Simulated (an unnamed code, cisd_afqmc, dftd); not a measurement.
System: C$_{5}$H$_{7}$N, charge 0, singlet. C5H7N (SMILES Cc1ccc[nH]1).
B3LYP-D3(BJ)/def2-TZVP minimum from the unnamed code:
```
C
N 1 1.3739
H 2 1.0042 1 124.68
C 2 1.3743 3 124.95 1 -180.00
C 4 1.3716 2 107.48 3 180.00
C 1 1.3759 2 106.86 3 -180.00
H 4 1.0761 5 131.19 6 -180.00
H 5 1.0771 4 125.81 7 0.00
H 6 1.0777 1 125.21 2 180.00
C 1 1.4892 2 121.99 3 0.00
H 10 1.0890 1 109.79 2 -180.00
H 10 1.0942 11 107.64 1 -122.16
H 10 1.0942 11 107.64 12 -115.68
```
Charge 0, spin multiplicity 1.

Wanted: enthalpy of formation at 298 K (by atomisation, with harmonic B3LYP-D3(BJ) thermal terms and the atoms' measured values of the G2/97 table; no spin-orbit terms), in kcal/mol. Open shells are spin-unrestricted; no spin-orbit coupling. Cores are frozen in correlated methods. Rows without X2C or -DK are non-relativistic. The Monte Carlo rows (phaseless AFQMC, CISD trial, step 0.005/hartree) carry one-sigma bars that omit the constraint's bias. Outlying blocks are dropped, and bars are widened where a walk drifts. Over all cases where full CI ran beside it in this data, AFQMC minus full CI had a median of +0.1 mEh and passed +0.4 mEh in a tenth of the cases. CBS(X,Y): correlation extrapolated as X^-3, Hartree-Fock from the larger set. A bracket is a step between two methods taken in the basis named. The functionals are non-relativistic, so their misses hold any scalar relativity. Double hybrids freeze cores in their MP2 part. '+ core + X2C': CCSD(T) terms for core correlation (cc-pwCVTZ) and scalar relativity (cc-pVTZ-DK). For partners of very few electrons the exact lower level stands in for a higher one.

Measured: 17.7 kcal/mol, 74.0 kJ/mol (CRC Handbook, as tabulated in the package chemicals); atomic spin-orbit terms, which the calculations lack, would raise the computed values.

| level | program | enthalpy of formation at 298 K (kcal/mol) | error against that value |
|---|---|---|---|
| PBE/def2-TZVPD | unnamed code | -24.3 | -42.0 |
| CAM-B3LYP-D3(BJ)/def2-TZVPD | unnamed code + dftd3 | 10.7 | -7.0 |
| CAM-B3LYP/def2-TZVPD | unnamed code | 15.7 | -2.0 |
| wB97X-V/def2-TZVPD | unnamed code | 15.8 | -1.9 |
| B2PLYP/def2-TZVPD | unnamed code | 30.8 | 13.1 |
| MP2/cc-pVTZ | unnamed code | 24.7 | 7.0 |
| CCSD(T)/cc-pVDZ | unnamed code | 125.5 | 107.8 |
| AFQMC/CISD/cc-pVTZ | cisd_afqmc | 57.7 ± 0.5 | 40.0 |
| CCSD(T)/CBS(cc-pVTZ,cc-pVQZ) + [AFQMC/CISD - CCSD(T)]/cc-pVTZ | unnamed code + cisd_afqmc | 22.8 ± 0.5 | 5.1 |
| CCSD(T)/CBS(cc-pVTZ,cc-pVQZ) + [AFQMC/CISD - CCSD(T)]/cc-pVTZ + core + X2C | unnamed code + cisd_afqmc | 17.2 ± 0.5 | -0.5 |
